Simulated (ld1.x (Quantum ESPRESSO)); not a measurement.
**Pseudopotential generation for chromium: TM, PBEsol, scalar-relativistic.**

ld1.x (Quantum ESPRESSO) 7.5 input, shortened:

```
&input
   title='Cr', zed=24., rel=1, dft='PBESOL', iswitch=3,
   config='[Ar] 3d5 4s1 4p0'
 /
 &inputp
   pseudotype=2, tm=.true., lloc=-2, rcloc=3.40,
   nlcc=.true., new_core_ps=.true.
 /
3
4S  1  0   1.00   0.00  2.95  2.95  0.0
4P  2  1   0.00   0.00  3.90  3.90  0.0
3D  3  2   5.00   0.00  1.90  1.90  0.0
 &test
   configts(1)='3d5 4s1 4p0'
 /
```

All-electron outer shells of the reference configuration (PBEsol, scalar-relativistic, ld1.x):

```csv
shell,level (eV),outermost node (bohr),outermost maximum (bohr)
3s,-73.77,0.36,0.78
3p,-45.34,0.33,0.80
4s,-4.02,1.12,2.74
3d,-2.93,–,0.84
4p,-0.95,1.25,3.89
```

What the tests gave:

```
Cutoffs needed           : 70 Ry and 80 Ry (the cutoffs (Ry, on a coarse ladder) from which the occupation-weighted sum of valence levels, in a spherical-Bessel basis at the reference potential, stays within 10 and 1 mRy of its value at 400 Ry)
Ghost test               : no extra level below or beside the all-electron valence levels (s, p, d, f tested) (spherical-Bessel basis up to 400 Ry, 20 bohr box)
Largest excitation error : -3139 meV (all-electron minus pseudo) for 3d2 4s0 4p0, out of 7 test configurations
```

Generation and tests took about 1.9 s on one core of a shared server CPU.
